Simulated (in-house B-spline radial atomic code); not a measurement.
## Ionising Sg LXVI (Sg65+) with different functionals

Computed with a B-spline radial code for spherical atoms: scalar-relativistic (spin-free X2C) Hamiltonian, Fermi nucleus of rms radius 5.96664 fm, spin-polarised at highest spin, spherical fractional occupations for the functionals. The ionisation energy is the difference of two self-consistent energies, [Kr] 4d5 → [Kr] 4d4, without Breit or QED terms; ε is the level of the shell that loses the electron (its least bound occupied spin orbital). There is no spin-orbit coupling in this Hamiltonian.

Hybrids are left out here: with spherical fractional occupations of an open shell their exact exchange keeps a self-interaction that integer-occupation calculations don't have.

| method | rung | ΔSCF (eV) | -ε(4d) (eV) |
| --- | --- | --- | --- |
| LDA PW92 | LDA | 4602.7 | 4557.6 |
| PW91 | GGA | 4604.0 | 4559.0 |
| PBEsol | GGA | 4603.2 | 4558.1 |
| AM05 | GGA | 4602.9 | 4557.8 |
| revTPSS | meta-GGA | 4603.8 | 4558.9 |

Question: How do they compare with the NIST value?

Answer: NIST lists 4540 eV ± 30 (tabulated theory, ground level to ground level). Errors run from +62.7 to +64.0 eV. The correlated functionals all miss on the same side by more than they spread, so the cause is common to them (spin-orbit coupling, Breit-QED terms, multiplet and fine-structure energies, or a listed next ion that isn't the cheapest removal here) and closeness doesn't rank the functionals.

Time and hardware: 5 timed runs behind this took 0.14 to 0.28 s of wall time each (median 0.16 s), on one thread (processor not recorded).
